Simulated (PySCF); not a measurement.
Stepwise substitution at one centre (C OCH3-SiH3). Isolated molecules, 0 K electronic values unless said otherwise. One relaxed conformer stands for each flexible species; it need not be the lowest. Strings in code marks are SMILES. All members: neutral, multiplicity 1. Level: B3LYP-D3(BJ)/def2-TZVP // PBE0-D4/def2-SVP (PySCF). B3LYP has the VWN-RPA correlation part, as in Gaussian. Delta-SCF ions had no search for a lower state.  The removal energy is E(N − 1 electrons) − E(N electrons) at the parent's geometry; ε(HOMO) is measured against the vacuum level.

```json
[
 {"species": "`COC([SiH3])([SiH3])[SiH3]` (C–O–C–Si torsion 64°)", "−ε(HOMO) (eV)": "6.99", "vertical ionisation energy (Delta-SCF) (eV)": "8.94"},
 {"species": "`COC([SiH3])(OC)OC`", "−ε(HOMO) (eV)": "7.08", "vertical ionisation energy (Delta-SCF) (eV)": "withheld"},
 {"species": "`COC([SiH3])([SiH3])OC` (C–O–C–Si torsion -170°, Si–C–O–C torsion -51°)", "−ε(HOMO) (eV)": "7.09", "vertical ionisation energy (Delta-SCF) (eV)": "9.02"},
 {"species": "`COC(OC)(OC)OC`", "−ε(HOMO) (eV)": "7.72", "vertical ionisation energy (Delta-SCF) (eV)": "9.73"},
 {"species": "`[SiH3]C([SiH3])([SiH3])[SiH3]`", "−ε(HOMO) (eV)": "8.62", "vertical ionisation energy (Delta-SCF) (eV)": "10.37"}
]
```

**Question.** Fit vertical ionisation energy (Delta-SCF) = a + b·x to the 4 complete rows by least squares, with x = −ε(HOMO) in eV. Give a, b and the rms residual, and predict the withheld value.

**Answer.** Means of the 4 rows: x̄ = 7.605, ȳ = 9.515 eV. Σ(x − x̄)² = 1.6869 and Σ(x − x̄)(y − ȳ) = 1.5011, so b = 0.890 and a = ȳ − b·x̄ = 2.747 eV. The rms residual is 0.065 eV. At x = 7.08 the line gives 9.05 eV. The run for `COC([SiH3])(OC)OC` gave 9.08 eV, so the line is off by 0.03 eV, within twice the rms residual.

Codes: PySCF.
